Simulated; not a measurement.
Isolated molecules relaxed with PBE0-D4/def2-TZVP; ΔE leaves out vibrations. CCSD(T)/CBS is the MP2 limit (def2-TZVPP, def2-QZVPP) plus CCSD(T) − MP2 in def2-TZVPP, frozen cores. Functionals use def2-TZVPP. For Ga outer-core shells are correlated without core-valence functions, which leaves a few kJ/mol of doubt a bond. Scalar relativity is left out up to krypton. One conformer a species, not always the lowest.

Consider the ligand exchange at the Si–C bond: `N[SiH2][CH2][GaH2]` + `NCN` → `NCN[SiH2]N` + `[CH3][GaH2]`.

`N[SiH2][CH2][GaH2]`:

```xyz
12

N     1.103   -0.864    1.865
Si    0.887   -0.172    0.302
C    -0.920   -0.026   -0.110
Ga   -1.272    1.030   -1.731
H     0.698   -1.763    2.074
H     1.992   -0.759    2.328
H     1.549    1.163    0.356
H     1.540   -0.927   -0.814
H    -1.428    0.441    0.739
H    -1.321   -1.034   -0.258
H    -1.524    2.576   -1.610
H    -1.303    0.334   -3.140
```

`NCN`:

```xyz
9

N    -0.349    0.710   -1.083
C    -0.014    0.427    0.289
N     0.522   -0.914    0.496
H     0.421    0.434   -1.681
H    -1.159    0.177   -1.374
H    -0.908    0.642    0.891
H     0.760    1.131    0.609
H     0.941   -0.998    1.415
H    -0.214   -1.609    0.438
```

`NCN[SiH2]N`:

Z-matrix (Å, degrees):
```
C
N 1 1.434
N 1 1.450 2 109.9
H 1 1.099 2 112.5 3 -119.0
H 1 1.103 2 107.0 3 124.4
Si 2 1.715 1 125.7 3 -138.0
H 2 1.009 1 112.8 3 53.2
H 3 1.013 1 110.1 2 65.5
H 3 1.013 1 111.1 2 -174.6
N 6 1.717 2 120.9 1 -72.1
H 6 1.484 2 104.1 1 167.5
H 6 1.487 2 106.9 1 46.1
H 10 1.007 6 121.9 2 -66.9
H 10 1.007 6 120.8 2 83.7
```

`[CH3][GaH2]`:

```xyz
7

C     0.207   -0.067   -0.878
Ga   -0.274    0.082    1.022
H     1.205   -0.510   -0.957
H    -0.484   -0.701   -1.434
H     0.257    0.915   -1.353
H     0.309    1.255    1.895
H    -1.220   -0.974    1.705
```

| level | ΔE (kJ/mol) |
| --- | --- |
| B2PLYP | -53.2 |
| MP2/def2-TZVPP | -50.0 |
| HF/def2-QZVPP | -57.6 |
| CCSD/CBS(def2) | -49.2 |

Problem. What does CCSD(T)/CBS give? (Best estimate.)

Solution. The calculation gave: -48.1 kJ/mol. The listed levels differ from it by -5.1, -1.9, -9.5, -1.1 kJ/mol.

Largest T1 diagnostic among the species: 0.012.

In def2-TZVPP, CCSD(T) changes the Hartree–Fock value by +8.4 kJ/mol (the triples alone add +1.1 kJ/mol) and MP2 changes it by +6.8 kJ/mol.

CCSD(T)/CBS has its own doubt, a few kJ/mol and more with outer-core shells, so smaller differences from it don't rank the levels.

Wall-clock times of runs on species here (7 to 14 atoms): PBE0-D4/def2-TZVPP single point (4 runs), 1.6 to 3.3 s each; MP2/def2-QZVPP single point (4 runs), 9 to 28 s each; PBE0-D4/def2-TZVP relaxation (4 runs), 9.5 s to 2 min each; PBE0-D4/def2-TZVP vibrational analysis (3 runs), 51 s to 2.5 min each; CCSD(T)/def2-TZVPP single point (4 runs), 17 s to 4.5 min each. They ran on 2 to 4 threads of Arm Neoverse V1 or Arm Neoverse V2 (where recorded). Some hosts were shared with other jobs. The program was a development build.
